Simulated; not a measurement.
A set of 12 reactions (redistribution), with CCSD(T)/CBS values in kJ/mol:

| reaction | ΔE |
| --- | --- |
| `CO[SiH2][SiH2]O` + `O[SiH](O)S[SiH](O)F` → `O[SiH2]S[SiH](O)O` + `CO[SiH2][SiH](O)F` | 2.8 |
| `C[SiH](N)[AlH2]` + `CBCS` → `CB[CH2][AlH2]` + `C[SiH](N)S` | -152.7 |
| `O[SiH]1BO1` + `F[SiH2][NH][AlH2]` → `F[SiH]1BO1` + `O[SiH2][NH][AlH2]` | 12.0 |
| `O[SiH](O)[NH][GeH3]` + `N[SiH](F)Cl` → `O[SiH](F)[NH][GeH3]` + `N[SiH](O)Cl` | -5.4 |
| `C[SiH2][SiH2]C=N` + `B[Se]C=O` → `C[SiH2][Se]C=O` + `B[SiH2]C=N` | 55.8 |
| `[NH2][GaH][BH][SiH3]` + `C[SiH3]` → `[SiH3]B[SiH3]` + `[CH3][GaH][NH2]` | 15.3 |
| `CN[SiH2]C=O` + `B[SiH2]N=C` → `B[SiH2]C=O` + `C=N[SiH2]NC` | -10.5 |
| `N[SiH](F)P` + `[OH][GeH2][CH2][SiH3]` → `[SiH3][CH2][GeH2][PH2]` + `N[SiH](O)F` | -95.7 |
| `N[SiH](F)P` + `N[SiH2]S[SiH](N)F` → `N[Si@@H](F)S[Si@@H](N)F` + `N[SiH2]P` | 8.1 |
| `[SiH3]OB(S)Cl` + `S=C[SiH2]S` → `S=CB(S)Cl` + `[SiH3]O[SiH2]S` | -4.5 |
| `[CH3][In]([CH3])[CH3]` + `CC1=CC(C(F)(F)F)=[O+][Ti-]([OH])([OH])([F])[O]1` → `CC1=CC(C(F)(F)F)=[O+][In-]([CH3])([CH3])[O]1` + `[CH3][Ti]([OH])([OH])[F]` | 1.6 |
| `[SiH3][SiH]1O[CH2][AlH]1` + `COBF` → `COB[SiH3]` + `F[SiH]1O[CH2][AlH]1` | 23.8 |

Program: an electronic-structure code. Geometries: PBE0-D4/def2-TZVP. ΔE: electronic, gas phase. CCSD(T)/CBS adds triple-zeta CCSD(T) − MP2 to the extrapolated MP2 energy (def2 sets, frozen cores). This one scheme is used for every species. DFT in def2-TZVPP. B3LYP here is the variant with VWN-RPA as its local correlation; programs differ in this. Elements past krypton have def2 core potentials. For Ga, Ge, In, Se, Ti outer-core shells are correlated without core-valence functions, which leaves a few kJ/mol of doubt a bond. Scalar relativity is left out up to krypton. One conformer a species, not always the lowest. Close contacts that the SMILES don't draw, and that count in the energies: S···B 2.15 Å in `CBCS`.

(1) Give the mean, mean absolute and largest difference (level minus CCSD(T)/CBS, kJ/mol) for: PBE0-D4, B3LYP-D4, B2PLYP, PBE, r2SCAN, PBE0, B3LYP, HF/def2-TZVPP, MP2/def2-TZVPP, SCS-MP2/def2-TZVPP, CCSD(T)/def2-TZVPP, HF/def2-QZVPP, MP2/def2-QZVPP, MP2/CBS(def2). (An estimate is asked.)

The largest T1 diagnostic in the set is 0.022, for `[CH3][Ti]([OH])([OH])[F]` (customary mark 0.02).

CCSD(T)/CBS is a level of theory with its own doubt, and the functionals carry their triple-zeta basis error, so these figures describe this set and don't rank the functionals.

## Answers

(1) The calculation gave: 
| level | mean | mean absolute | largest |
| --- | --- | --- | --- |
| PBE0-D4 | 3.8 | 4.2 | 13.1 |
| B3LYP-D4 | 1.3 | 1.4 | 5.2 |
| B2PLYP | 0.5 | 1.3 | 6.8 |
| PBE | 4.4 | 5.8 | 21.6 |
| r2SCAN | 1.7 | 2.9 | 10.5 |
| PBE0 | 3.2 | 3.8 | 12.9 |
| B3LYP | 0.3 | 1.6 | 4.1 |
| HF/def2-TZVPP | -3.2 | 5.5 | -21.8 |
| MP2/def2-TZVPP | 0.3 | 1.8 | 3.7 |
| SCS-MP2/def2-TZVPP | -0.4 | 1.1 | -3.1 |
| CCSD(T)/def2-TZVPP | 1.9 | 2.1 | 9.7 |
| HF/def2-QZVPP | -3.7 | 5.6 | -23.1 |
| MP2/def2-QZVPP | -1.0 | 1.5 | -6.1 |
| MP2/CBS(def2) | -1.6 | 2.0 | -7.5 |

Wall-clock times of runs on species here (6 to 23 atoms): PBE0-D4/def2-TZVPP single point (47 runs), 0.7 to 19 s each on 2 to 11 threads, plus one NVIDIA H100 GPU for 9 of the runs; B3LYP-D4/def2-TZVPP single point (47 runs), 0.9 to 18 s each on 2 to 11 threads, plus one NVIDIA H100 GPU for 9 of the runs; CCSD(T)/def2-QZVPP single point, 13 s on one NVIDIA H100 GPU, with 2 threads; PBE0-D4/def2-TZVP relaxation (47 runs), 2.9 to 95 s each on 2 to 11 threads, plus one NVIDIA H100 GPU for 10 of the runs; CCSD(T)/def2-TZVPP single point (47 runs), 3.2 s to 15 min each on 2 to 11 threads, plus one NVIDIA H100 GPU for 11 of the runs; PBE0-D4/def2-TZVP vibrational analysis (30 runs), 18 s to 6 min each on 2 to 4 threads, plus one NVIDIA H100 GPU for 2 of the runs. They ran on various AMD EPYC, Arm Neoverse and Intel Xeon processors (where recorded). Some hosts and some GPUs were shared, and the program was a development build.
